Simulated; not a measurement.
A set of 12 reactions (group exchange), with CCSD(T)/CBS values in kJ/mol:

| reaction | ΔE |
| --- | --- |
| `[SH][Ti]([Cl])([Cl])[Cl]` + `C[Se]CO` → `C[Se][Ti]([Cl])([Cl])[Cl]` + `OCS` | 3.5 |
| `N[Si](N)([SiH3])Cl` + `CO[SiH](Cl)Cl` → `CO[Si]([SiH3])(Cl)Cl` + `N[SiH](N)Cl` | -6.1 |
| `[CH3][AlH][C]#N` + `[CH3][GaH][Cl]` → `[CH3][Ga]([Cl])[C]#N` + `[CH3][AlH2]` | 35.2 |
| `CO[SiH](F)[Se]C` + SiH₄ → `CO[SiH](F)[SiH3]` + `C[SeH]` | 76.3 |
| `O[Si](O)(F)[SiH2]F` + `C[SiH2]F` → `F[SiH2]C[SiH2]F` + `O[SiH](O)F` | -33.2 |
| `[SiH3][SiH]1C=N1` + `C=C(O)SS` → `C=C([SiH3])SS` + `O[SiH]1C=N1` | -155.4 |
| `[CH3][Al]([OH])[SeH]` + `CC(=N)CCl` → `[CH3][Al]([OH])[CH2]Cl` + `CC(=N)[SeH]` | 126.9 |
| `O=C[SeH]` + `C[S][Ti]([F])([F])[Cl]` → `[F][Ti]([F])([Cl])[SeH]` + `CSC=O` | -26.9 |
| `CB(N)O` + `O=CO[SiH2]F` → `NB(O)[SiH2]F` + `COC=O` | 204.4 |
| `CB[SiH2]Cl` + `[SiH3]Cl` → `CB[SiH2][SiH2]Cl` + HCl | 81.9 |
| `[F][GeH]([AlH2])[SiH3]` + `[CH3][SnH2][Cl]` → `[SiH3][CH2][SnH2][Cl]` + `[F][GeH2][AlH2]` | 16.2 |
| `C=C(O)BF` + `OCOC[SiH3]` → `FBOC[SiH3]` + `C=C(O)CO` | -157.4 |

Gas-phase electronic energies from the program, PBE0-D4/def2-TZVP geometries. CCSD(T)/CBS is the MP2 limit (def2-TZVPP, def2-QZVPP) plus CCSD(T) − MP2 in def2-TZVPP, frozen cores. This one scheme is used for every species. Functionals use def2-TZVPP. B3LYP here is the variant with VWN-RPA as its local correlation; programs differ in this. Elements past krypton have def2 core potentials. For Ga, Ge, Se, Sn, Ti outer-core shells are correlated without core-valence functions, which leaves a few kJ/mol of doubt a bond. Scalar relativity is left out up to krypton. Each species was taken in one conformer, which may not be the lowest. Close contacts that the SMILES don't draw, and that count in the energies: Cl···Al 2.60 Å in `[CH3][Al]([OH])[CH2]Cl`.

(1) Give the mean, mean absolute and largest difference (level minus CCSD(T)/CBS, kJ/mol) for: B3LYP-D4, ωB97X-V, B2PLYP, PBE, r2SCAN, B3LYP, MP2/def2-TZVPP, CCSD/def2-TZVPP, CCSD(T)/def2-TZVPP, HF/def2-QZVPP, SCS-MP2/def2-QZVPP, HF/CBS(def2), MP2/CBS(def2), CCSD/CBS(def2). (Estimate.)

The largest T1 diagnostic in the set is 0.026, for `[SH][Ti]([Cl])([Cl])[Cl]` (customary mark 0.02).

CCSD(T)/CBS is a level of theory with its own doubt, and the functionals carry their triple-zeta basis error, so these figures describe this set and don't rank the functionals.

Results:

(1) The program gave:
```
             level  mean  mean absolute  largest
          B3LYP-D4   1.0            5.6     13.1
           ωB97X-V   0.7            4.2    -11.1
            B2PLYP   0.7            3.2      7.2
               PBE   2.3           14.4     47.2
            r2SCAN   2.0            6.7     24.2
             B3LYP   2.4            7.6     19.1
    MP2/def2-TZVPP  -1.0            4.6      8.8
   CCSD/def2-TZVPP  -0.1            2.0      5.7
CCSD(T)/def2-TZVPP  -0.4            2.3      4.6
     HF/def2-QZVPP   2.4            9.3     31.0
SCS-MP2/def2-QZVPP  -0.6            4.3     11.9
      HF/CBS(def2)   2.4            9.3     31.1
     MP2/CBS(def2)  -0.6            5.5    -12.3
    CCSD/CBS(def2)   0.4            2.1     -6.0
```

Wall times of runs on species here (2 to 13 atoms): PBE0-D4/def2-TZVPP single point (48 runs), 0.2 to 19 s each on 2 to 4 threads, plus one NVIDIA H100 GPU for 3 of the runs; B3LYP-D4/def2-TZVPP single point (48 runs), 0.25 to 32 s each on 2 to 4 threads, plus one NVIDIA H100 GPU for 3 of the runs; CCSD(T)/def2-QZVPP single point (8 runs), 0.95 s to 6.2 min each on 2 to 3 threads, plus one NVIDIA H100 GPU for 4 of the runs; MP2/def2-QZVPP single point (40 runs), 7.5 to 45 s each on 2 to 4 threads, plus one NVIDIA H100 GPU for 3 of the runs; CCSD(T)/def2-TZVPP single point (48 runs), 0.25 s to 6.1 min each on 2 to 4 threads, plus one NVIDIA H100 GPU for 8 of the runs; PBE0-D4/def2-TZVP vibrational analysis (34 runs), 1.5 s to 4.1 min each on 2 to 4 threads, plus one NVIDIA H100 GPU for 2 of the runs. They ran on various AMD EPYC, Arm Neoverse and Intel Xeon processors (where recorded). Some hosts and some GPUs were shared, and the program was a development build.
